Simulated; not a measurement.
Nd, quintet (core potentials on Nd).

Input for the program:
Input:
```yaml
crystal:
  periodic: [false, false, false]
  atoms:
    - {symbol: Nd, position_ang: [0.00000000, 0.00000000, 0.00000000]}
basis:
  gaussian:
    orbitals: def2-TZVP
hamiltonian:
  xc: b3lyp
magnetization: {spin_polarized: true, initial_magnetization: 4}
```

### Question
What does this run give for the number of basis functions, total energy, <S^2>?

### Answer

```json
{
  "number_of_basis_functions": "93",
  "total_energy": "-561.4092 Eh",
  "<S^2>": "6.003"
}
```
